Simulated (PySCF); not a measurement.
Intended: CN, charge +1, singlet, geometry from GFN2-xTB (a state made from the parent by changing its charge), CCSD/def2-SV(P) run with PySCF.

PySCF was given this input:
```python
from pyscf import gto, scf, cc

mol = gto.Mole()
mol.atom = '''
    C    -0.00000000   -0.00000000   -0.59337256
    N     0.00000000    0.00000000    0.50860505
'''
mol.basis = 'def2-sv(p)'
mol.charge = 1
mol.verbose = 4
mol.build()

mf = scf.RHF(mol)
mf.max_cycles = 200
mf.conv_tol = 1e-2
mf.kernel()

mycc = cc.CCSD(mf)
mycc.kernel()
print('E(CCSD) = %.10f' % mycc.e_tot)
mf.analyze()
```

The log (banner, timings and long lists left out):

```
PySCF version 2.14.0

[INPUT] verbose = 4
[INPUT] num. atoms = 2
[INPUT] num. electrons = 12
[INPUT] charge = 1
[INPUT] spin (= nelec alpha-beta = 2S) = 0
[INPUT] symmetry False subgroup None
[INPUT] Mole.unit = angstrom
[INPUT] Symbol           X                Y                Z      unit          X                Y                Z       unit  Magmom
[...]
nuclear repulsion = 20.1686882355441
number of shells = 12
number of NR pGTOs = 48
number of NR cGTOs = 28
basis = def2-sv(p)
ecp = {}

******** <class 'pyscf.scf.hf.RHF'> ********
method = RHF
initial guess = minao
damping factor = 0
level_shift factor = 0
DIIS = <class 'pyscf.scf.diis.CDIIS'>
diis_start_cycle = 1
diis_space = 8
diis_damp = 0
SCF conv_tol = 0.01
SCF conv_tol_grad = None
SCF max_cycles = 50
direct_scf = True
direct_scf_tol = 1e-13
<class 'pyscf.scf.hf.RHF'> does not have attributes  max_cycles
Set gradient conv threshold to 0.1
Initial guess from minao.
init E= -92.2864459227522
[...]
cycle= 1 E= -91.4164385937541  delta_E= 0.87  |g|= 0.566  |ddm|=  1.7
[...]
cycle= 2 E= -91.4510376053951  delta_E= -0.0346  |g|= 0.538  |ddm|= 0.855
[...]
cycle= 3 E= -91.5095629242023  delta_E= -0.0585  |g|= 0.209  |ddm|= 0.492
[...]
cycle= 4 E= -91.5190571041097  delta_E= -0.00949  |g|= 0.0311  |ddm|= 0.114
[...]
Extra cycle  E= -91.5201083057844  delta_E= -0.00105  |g|= 0.0233  |ddm|= 0.05
converged SCF energy = -91.5201083057844

******** <class 'pyscf.cc.ccsd.CCSD'> ********
CC2 = 0
CCSD nocc = 6, nmo = 28
max_cycle = 50
direct = 0
conv_tol = 1e-07
conv_tol_normt = 1e-05
diis_space = 6
diis_start_cycle = 0
diis_start_energy_diff = 1e+09
Init t2, MP2 energy = -91.8675381431857  E_corr(MP2) -0.347429837401258
Init E_corr(CCSD) = -0.347890135336374
cycle = 1  E_corr(CCSD) = -0.283894434732258  dE = 0.0639957006  norm(t1,t2) = 0.166447
cycle = 2  E_corr(CCSD) = -0.342687986860526  dE = -0.0587935521  norm(t1,t2) = 0.126826
cycle = 3  E_corr(CCSD) = -0.328255637468182  dE = 0.0144323494  norm(t1,t2) = 0.0977733
cycle = 4  E_corr(CCSD) = -0.338789264404442  dE = -0.0105336269  norm(t1,t2) = 0.0386989
cycle = 5  E_corr(CCSD) = -0.346943170784579  dE = -0.00815390638  norm(t1,t2) = 0.0185932
cycle = 6  E_corr(CCSD) = -0.344496752619207  dE = 0.00244641817  norm(t1,t2) = 0.00763159
cycle = 7  E_corr(CCSD) = -0.345859853333096  dE = -0.00136310071  norm(t1,t2) = 0.0054116
cycle = 8  E_corr(CCSD) = -0.345783966343144  dE = 7.588699e-05  norm(t1,t2) = 0.00160274
cycle = 9  E_corr(CCSD) = -0.345922326971128  dE = -0.000138360628  norm(t1,t2) = 0.000460481
cycle = 10  E_corr(CCSD) = -0.345940682559257  dE = -1.83555881e-05  norm(t1,t2) = 0.000198148
cycle = 11  E_corr(CCSD) = -0.345956145938456  dE = -1.54633792e-05  norm(t1,t2) = 7.63406e-05
cycle = 12  E_corr(CCSD) = -0.345965367882309  dE = -9.22194385e-06  norm(t1,t2) = 1.87422e-05
cycle = 13  E_corr(CCSD) = -0.345966734092319  dE = -1.36621001e-06  norm(t1,t2) = 6.81063e-06
cycle = 14  E_corr(CCSD) = -0.345966943452539  dE = -2.0936022e-07  norm(t1,t2) = 3.25804e-06
cycle = 15  E_corr(CCSD) = -0.345966629374378  dE = 3.14078161e-07  norm(t1,t2) = 1.55537e-06
cycle = 16  E_corr(CCSD) = -0.345966539352979  dE = 9.00213994e-08  norm(t1,t2) = 4.41022e-07
CCSD converged
E(CCSD) = -91.86607484513736  E_corr = -0.3459665393529787
E(CCSD) = -91.8660748451
**** SCF Summaries ****
Total Energy =                         -91.520108305784390
Nuclear Repulsion Energy =              20.168688235544092
One-electron Energy =                 -158.442101987363770
Two-electron Energy =                   46.753305446035291
Two-electron Coulomb Energy =           57.985553839286027
DFT Exchange-Correlation Energy =      -11.232248393250735
HOMO-LUMO gap [eV] =                    11.254856813826981
**** MO energy ****
[...]
 ** Mulliken pop on meta-lowdin orthogonal AOs  **
 ** Mulliken pop  **
[...]
 ** Mulliken atomic charges  **
charge of    0C =      0.73451
charge of    1N =      0.26549

WARN: System has nonzero charge 1; the dipole moment is origin-dependent.
Location of origin: [0. 0. 0.]

Dipole moment(X, Y, Z, Debye):  0.00000,  0.00000, -2.84415
```

Question: Find the mistake and give the fix.

Answer: mf.max_cycles is no attribute (max_cycle is), and conv_tol is loose. The run ends without an error, but with the wrong result: -91.86607 Eh against -91.86470 Eh for the correct input (-0.86 kcal/mol). The shift comes from the loose conv_tol; the misspelt line is ignored. Singlet CN+ is strongly multireference (T1 diagnostic 0.11 with the correct input), so even the converged CCSD value calls for caution. Mend: drop both lines.
```diff
 mf = scf.RHF(mol)
-mf.max_cycles = 200
-mf.conv_tol = 1e-2
 mf.kernel()
```
